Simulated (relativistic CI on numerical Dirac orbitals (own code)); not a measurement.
Es36+: q coefficients and field-shift factors

These numbers are calculated, not measured: Dirac-Coulomb-Breit CI, KLI orbitals optimised for each configuration, derivatives by finite differences, unscaled Slater integrals, QED left out (own radial code, finite nucleus).

CI space (outside the closed core [Kr] 4d10 4f14): 5s2 5p, 5s 5p2, 5s2 5d, 5p3, 5s 5p 5d, 5s2 5f, 5s 5p 5f, 5p 5d2. Levels of other configurations are missing.

With x = (α/α₀)² − 1 an excitation energy changes as ω = ω₀ + qx; K = 2q/ω₀ is the relative enhancement. Terms are leading LS components, so labels can repeat. The field-shift factor is F = δν/δ⟨r²⟩ for the transition from the lowest level.

Lowest level 5s2 5p 2P°_1/2.

```
           Level  ω₀ (cm⁻¹)   q (cm⁻¹)      K  F (GHz/fm²)
   5s 5p2 4P_1/2     678201     190300  0.561        -6750
  5s2 5p 2P°_3/2     947650  1.421e+06      3        -1170
   5s 5p2 4P_3/2    1538297  1.596e+06   2.08        -7850
   5s 5p2 2D_5/2    1594158  1.602e+06   2.01        -7800
   5s 5p2 2D_3/2    1668765  1.589e+06    1.9        -7620
   5s 5p2 2P_1/2    1680064  1.578e+06   1.88        -7780
   5s2 5d 2D_3/2    2033825  1.476e+06   1.45        -1250
   5s2 5d 2D_5/2    2197411  1.688e+06   1.54        -1280
     5p3 2P°_3/2    2334498  1.784e+06   1.53       -14300
   5s 5p2 4P_5/2    2525226   2.98e+06   2.36        -8800
5s 5p 5d 4F°_3/2    2572449  1.659e+06   1.29        -7850
5s 5p 5d 4F°_5/2    2622010  1.674e+06   1.28        -7830
   5s 5p2 2S_1/2    2626126  3.004e+06   2.29        -8930
   5s 5p2 2P_3/2    2645805  2.983e+06   2.25        -8820
5s 5p 5d 4D°_1/2    2697873  1.659e+06   1.23        -7820
5s 5p 5d 4D°_3/2    2704338  1.665e+06   1.23        -7880
5s 5p 5d 4P°_5/2    2790883  1.834e+06   1.31        -7790
5s 5p 5d 4F°_7/2    2830230  1.853e+06   1.31        -7770
5s 5p 5d 2F°_5/2    2863166   1.85e+06   1.29        -7870
5s 5p 5d 2D°_3/2    2874470  1.867e+06    1.3        -8160
     5p3 4S°_3/2    3260162  3.153e+06   1.93       -15400
     5p3 2D°_5/2    3267897  3.163e+06   1.94       -15100
     5p3 2P°_1/2    3309930  3.189e+06   1.93       -15400
```

At this charge energies of transitions that change n are usually good to better than 1 %, and those within a shell (Δn = 0) to a few per cent.
